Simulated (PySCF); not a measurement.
## Relativistic effects on the NMR shieldings of SMILES N#[N]->[W](<-[C-]#[O+])(<-[C-]#[O+])(<-[C-]#[O+])(<-[N]#N)<-[N]#N, C$_{3}$N$_{6}$O$_{3}$W

Cartesian coordinates in Å; atom numbers follow the order of the lines, from 1:
```xyz
13

W    -0.0158   -0.0228   -0.0174
N    -0.0058   -0.0044    2.1200
N    -0.0086    0.0007    3.2289
C    -0.0146   -0.0279   -2.0293
O    -0.0241   -0.0413   -3.1775
N     2.1212    0.0142    0.0354
N     3.2299    0.0288    0.0580
C    -2.0271   -0.0466   -0.0565
O    -3.1747   -0.0714   -0.0900
N     0.0085    2.1134    0.0274
N     0.0143    3.2223    0.0456
C    -0.0278   -2.0346   -0.0472
O    -0.0448   -3.1825   -0.0752
```

Level of theory for the GIAO shieldings: PBE0/pcSseg-1 (x2c-TZVPall-2c with s functions decontracted on W), isolated molecule, Gaussian nuclear model, PBE0-D3(BJ)/def2-SVP geometry (PySCF 2.14.0).

Equivalent atoms are averaged.

Isotropic shieldings, spin-free X2C:
```csv
atoms,σ (ppm)
W1,3659
O5/O9/O13,-79.8
N2/N6/N10,-76.4
N3/N7/N11,-118.8
C4/C8/C12,-31.1
```

**Question.** Give the shieldings of the two-component calculation and the changes.

**Answer.** 
```csv
atoms,place against the nearest atom past Zn,spin change,"σ, full (ppm)"
W1,itself,+3479,7139
O5/O9/O13,2 bonds away,-0.3,-80.1
N2/N6/N10,bonded,+13.4,-63.0
N3/N7/N11,2 bonds away,-0.5,-119.3
C4/C8/C12,bonded,+6.8,-24.4
```

Spin change: spin–orbit X2C less spin-free X2C; at a heavy nucleus it also holds the spin-dependent field terms, which shield all compounds of the element alike (a few ppm at F already). At C4/C8/C12 (bonded): shielded by 6.8 ppm, so its chemical shift falls against a spin-free estimate.

**Question.** How much does spin–orbit coupling lower the total energy, and what happens to the HOMO–LUMO gap?

**Answer.** With screened-nuclear spin–orbit coupling the energy falls by 323.3 eV, nearly all of it in the cores of the heavy atoms; the gap goes from 4.66 to 4.48 eV.

Run times: of two timed runs behind this (inputs of 13 atoms), the shorter took 4.5 min of wall time and the longer 19 min, on one thread of Arm Neoverse V1. The hosts were shared with other jobs, which can slow a run.
